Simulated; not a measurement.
A set of 12 reactions (isomerisation), with CCSD(T)/CBS values in kJ/mol:

```json
{"reaction": "`C[SiH](N)[GeH3]` → `C[SiH2][NH][GeH3]`", "ΔE": "3.9"}
{"reaction": "`[CH3][SnH]([CH3])[Cl]` → `[CH3][SnH2][CH2]Cl`", "ΔE": "185.1"}
{"reaction": "`C1N[CH2][Zn][O]1` → `[CH3][Zn][O]C=N`", "ΔE": "-183.2"}
{"reaction": "`N=C1CC1N` → `CC1N=C1N`", "ΔE": "-49.7"}
{"reaction": "`CBCCCl` → `CB(C)CCl`", "ΔE": "-46.5"}
{"reaction": "`O/C=[C](/Cl)[GaH2]` → `O/C(Cl)=[CH]/[GaH2]`", "ΔE": "-23.8"}
{"reaction": "`O/C(Cl)=N/[SiH3]` → `N=C(Cl)[SiH2]O`", "ΔE": "-75.7"}
{"reaction": "`C=C(F)[SiH2]S` → `F/C(S)=C\\[SiH3]`", "ΔE": "90.2"}
{"reaction": "`N[SiH2][CH2][AlH2]` → `CN[SiH2][AlH2]`", "ΔE": "111.8"}
{"reaction": "`CCB(N)F` → `CC(N)BF`", "ΔE": "204.1"}
{"reaction": "`C[Si](O)(Cl)Cl` → `CO[SiH](Cl)Cl`", "ΔE": "110.3"}
{"reaction": "`CC(N)C=N` → `C=NCNC`", "ΔE": "60.7"}
```

Gas-phase electronic energies from the program, PBE0-D4/def2-TZVP geometries. CCSD(T)/CBS adds triple-zeta CCSD(T) − MP2 to the extrapolated MP2 energy (def2 sets, frozen cores). Double bonds are as drawn, so ΔE can hold a change between cis and trans. Functionals use def2-TZVPP. B3LYP here is the variant with VWN-RPA as its local correlation; programs differ in this. Elements past krypton have def2 core potentials. For Ga, Ge, Sn outer-core shells are correlated without core-valence functions, which leaves a few kJ/mol of doubt a bond. Scalar relativity is left out up to krypton. Each species was taken in one conformer, which may not be the lowest. Close contacts that the SMILES don't draw, and that count in the energies: Zn···N 2.41 Å in `C1N[CH2][Zn][O]1`; Ga···O 2.36 Å in `O/C=[C](/Cl)[GaH2]`.

Question: Give the mean, mean absolute and largest difference (level minus CCSD(T)/CBS, kJ/mol) for: PBE-D4, r2SCAN-D4, PBE0-D4, B2PLYP, PBE, PBE0, B3LYP, MP2/def2-TZVPP, SCS-MP2/def2-TZVPP, CCSD/def2-TZVPP, CCSD(T)/def2-TZVPP, MP2/def2-QZVPP, HF/CBS(def2), CCSD/CBS(def2). (Best estimate.)

Answer: The calculation gave: 
```
             level  mean  mean absolute  largest
            PBE-D4  -2.3            7.9    -17.8
         r2SCAN-D4  -0.7            5.8     14.2
           PBE0-D4  -0.1            5.7     16.3
            B2PLYP  -2.8            4.8    -15.9
               PBE  -2.7            8.3    -18.3
              PBE0  -0.4            5.6     16.4
             B3LYP  -3.9            7.1    -21.7
    MP2/def2-TZVPP  -0.4            4.6     10.4
SCS-MP2/def2-TZVPP  -2.7            4.5    -12.7
   CCSD/def2-TZVPP  -1.3            3.0     -5.8
CCSD(T)/def2-TZVPP  -1.6            2.9     -6.5
    MP2/def2-QZVPP   0.4            4.6     12.3
      HF/CBS(def2)  -4.1           10.3    -33.0
    CCSD/CBS(def2)   0.3            1.3     -2.3
```

The largest T1 diagnostic in the set is 0.017, for `C1N[CH2][Zn][O]1` (customary mark 0.02).

CCSD(T)/CBS is a level of theory with its own doubt, and the functionals carry their triple-zeta basis error, so these figures describe this set and don't rank the functionals.

Wall times of runs on species here (9 to 13 atoms): PBE-D4/def2-TZVPP single point (24 runs), 0.95 to 9.5 s each on 2 to 4 threads; PBE0-D4/def2-TZVPP single point (24 runs), 1.1 to 6 s each on 2 to 4 threads; r2SCAN-D4/def2-TZVPP single point (24 runs), 1.6 to 9 s each on 2 to 4 threads; PBE0-D4/def2-TZVP relaxation (24 runs), 11 s to 1.9 min each on 2 to 4 threads, plus one NVIDIA H100 GPU for one of the runs; PBE0-D4/def2-TZVP vibrational analysis (19 runs), 54 s to 4.2 min each on 2 to 4 threads, plus one NVIDIA H100 GPU for one of the runs; CCSD(T)/def2-TZVPP single point (22 runs), 35 s to 4.8 min each on 4 threads. They ran on various AMD EPYC, Arm Neoverse and Intel Xeon processors (where recorded). Some hosts and some GPUs were shared with other jobs. The program was a development build.
